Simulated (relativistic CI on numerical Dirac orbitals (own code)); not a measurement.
A reference radial Dirac CI calculation of Ts III gave the lowest total energy -53329.58096 Ha in 13 SCF steps, from this input:

```
atom Ts  Z=117  charge=2  electrons=115
nucleus A=294  rms_radius_fm=6.1289
hamiltonian dirac-coulomb  breit=on  qed=on  c_scale=1
orbitals kli  potential=per-configuration
slater_scale 1
correlation none
mixing on
grid step=0.0125 r_max=107.9
scf mixing=0.4 start=green max_iterations=150 tolerance=2e-08 node_fill=0.05
configurations
  [Rn] 5f14 6d10 7s2 7p3
end
```

One setting was then changed (and the iteration limit cut to 74), and the output read:

```
SCF 1: [Rn] 5f14 6d10 7s2 7p3
 iter      energy (Ha)   residual   last orbital (Ha)
    1    -53419.154165   3.66e+00     -1.37690
    2    -53480.219863   1.73e+00     -0.92374
    3    -53488.883355   6.17e-01     -0.83337
    4    -53490.203569   9.38e-02     -0.85603
    5    -53490.212960   3.18e-02     -0.84614
    6    -53490.211391   1.08e-02     -0.83967
    7    -53490.214192   3.39e-03     -0.84278
    8    -53490.213480   2.84e-04     -0.84198
    9    -53490.213517   8.21e-05     -0.84197
   10    -53490.213527   3.03e-06     -0.84199
   11    -53490.213527   7.26e-07     -0.84199
   12    -53490.213527   2.77e-08     -0.84199
   13    -53490.213527   1.73e-09     -0.84199
orbital energies (Ha): 6s -8.1922  6p1/2 -6.5156  6p3/2 -4.0326  6d3/2 -2.0168  6d5/2 -1.7905  7s -1.6246  7p1/2 -1.1850  7p3/2 -0.8420
configuration averages (Ha): Dirac-Coulomb, Breit, QED
  7p3                         -53490.213527   95.496618   66.462737
levels: no., configuration, term, J, E (cm-1), weight
   1 7p3                    2P*  3/2              0.0  0.45
   2 7p3                    4S*  3/2          72426.1  0.53
   3 7p3                    2D*  5/2          79394.4  1.00
   4 7p3                    2P*  1/2          89367.4  1.00
   5 7p3                    2P*  3/2         167291.2  0.54
lowest total energy -53328.621862 Ha
warning: orbitals of one symmetry overlap by 7.4e-04
end: converged
```

(1) Which setting was changed?
A. grid step
B. speed of light
C. charge
D. QED terms

## Answers

(1) A. The grid step 0.15. This setting is bad on purpose; its numbers may not be properties of the ion.
